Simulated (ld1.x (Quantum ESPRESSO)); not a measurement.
**Fm TM: all-electron and pseudo phase curves**

```
Element                 : fermium
Generator               : ld1.x (Quantum ESPRESSO) 7.5
Type                    : norm-conserving Troullier–Martins (Kleinman–Bylander form)
Functional              : PBE
Relativity              : non-relativistic
Frozen core             : [Xe] 4f14 5d10
Valence charge          : 22
Reference configuration : 5f12 6s2 6p6 6d0 7s1.5 7p0 (charge +0.5)
Partial waves           : 6s (bound): rc 2.30 bohr; 6p (bound): rc 2.35 bohr; 5f (bound): rc 0.95 bohr; 6d (bound, empty): rc 3.10 bohr
Local potential         : the d channel
Core correction         : Bessel-smoothed model core, default radius (core density twice the valence density)
```

Occupied shells without a wave of their own: 7s. They enter only through the test configuration that unscreens the potential, and ld1.x also counts them in the model core charge.

The phase is arctan(r·u′/u) with u = r·R(r), unwrapped; energies in Ry, scanned from -5 to 5 Ry. A pole is an energy at which the radial function vanishes at the test radius. The pseudo phase is shifted by a multiple of π to meet the all-electron one at the reference energy, and phase errors are pseudo minus all-electron; the curves can meet again beyond the range given. Levels narrower than the energy grid can be missing from the lists of poles.

```csv
channel,radius (bohr),reference energy (Ry),"poles, all-electron","poles, pseudo",unbroken range about the reference energy with phases within 0.05 rad,phase error 1 Ry above the reference energy (rad)
s,3.37,-3.09,"-3.06, 1.68","-3.06, 2.15",below -0.7,+0.002
p,3.37,-1.90,"-1.81, 2.56","-1.81, 1.86",below -0.3,-0.008
d,3.37,-0.35,"0.15, 4.42","0.15, 4.17",below 1.5,-0.003
f,3.37,-1.24,"-1.22, 2.49","-1.22, 2.71",below 0.7,+0.002
```

ld1.x takes every shell without a wave as core, so the model core holds the 7s electrons as well and exchange and correlation see them twice. This cancels in the reference configuration, but the file is broken for other ones, and its errors say nothing about a proper core correction.

Phases in the s channel:

| E (Ry) | all-electron | pseudo |
| --- | --- | --- |
| -5.00 | 1.422 | 1.422 |
| -4.74 | 1.416 | 1.416 |
| -4.48 | 1.410 | 1.410 |
| -4.22 | 1.402 | 1.403 |
| -3.96 | 1.393 | 1.393 |
| -3.70 | 1.380 | 1.380 |
| -3.44 | 1.356 | 1.357 |
| -3.18 | 1.205 | 1.206 |
| -2.92 | -1.712 | -1.712 |
| -2.66 | -1.758 | -1.757 |
| -2.40 | -1.782 | -1.781 |
| -2.14 | -1.805 | -1.804 |
| -1.88 | -1.832 | -1.829 |
| -1.62 | -1.866 | -1.861 |
| -1.36 | -1.911 | -1.903 |
| -1.10 | -1.979 | -1.963 |
| -0.84 | -2.090 | -2.058 |
| -0.58 | -2.303 | -2.225 |
| -0.32 | -2.788 | -2.573 |
| -0.06 | -3.626 | -3.270 |
| 0.20 | -4.168 | -3.949 |
| 0.46 | -4.405 | -4.281 |
| 0.72 | -4.527 | -4.444 |
| 0.98 | -4.601 | -4.537 |
| 1.24 | -4.652 | -4.597 |
| 1.50 | -4.690 | -4.641 |
| 1.76 | -4.722 | -4.674 |
| 2.02 | -4.750 | -4.701 |
| 2.28 | -4.777 | -4.724 |
| 2.54 | -4.803 | -4.745 |
| 2.80 | -4.833 | -4.764 |
| 3.06 | -4.867 | -4.784 |
| 3.32 | -4.910 | -4.804 |
| 3.58 | -4.971 | -4.826 |
| 3.84 | -5.066 | -4.851 |
| 4.10 | -5.245 | -4.881 |
| 4.36 | -5.667 | -4.918 |
| 4.62 | -6.564 | -4.970 |
| 4.88 | -7.209 | -5.045 |

Run time: the run behind this took 5.5 s of wall time on one thread (processor not recorded).
